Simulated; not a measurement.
Results of a calculation; reference values are marked as such.
Question: Cf2+, 96 electrons, occupied as [Rn] 5f9.5 6d0.5 (fractional occupations, a model configuration). Code: a radial shooting solver on a logarithmic mesh with Libxc functionals. Model: scalar-relativistic Kohn-Sham, PBEsol, spin-unpolarised, spherical densities, finite nucleus; Fermi nuclear charge, rms radius 5.84 fm (estimated from 0.836 A^(1/3) + 0.57 fm). Some entries of the table are withheld. Estimate them.

orbital  occ.  eigenvalue (eV)  <r^2> (bohr^2)
1s          2        -135460.5       0.0002181
2s          2        -25976.69        0.003229
2p          6        -21081.82        0.002992
3s          2        -6701.864         0.02070
3p          6        -5362.630         0.02279
3d         10        -4309.218         0.01909
4s          2        -1780.396         0.09424
4p          6        -1343.921          0.1119
4d         10        -942.9824          0.1212
4f         14        -532.2487          0.1159
5s          2        -418.2837          0.3881
5p          6        -279.0556          0.4989
5d         10        -143.2302          0.6776
6s          2         -72.3856           1.879
6p          6              (1)           2.988
5f        9.5         -20.4377           1.645
6d        0.5              (2)           7.855

Answer: 
(1) 6p eigenvalue (eV): -39.9444
(2) 6d eigenvalue (eV): -13.8177

Run time: the calculation behind this took 0.19 s on one thread (processor not recorded).
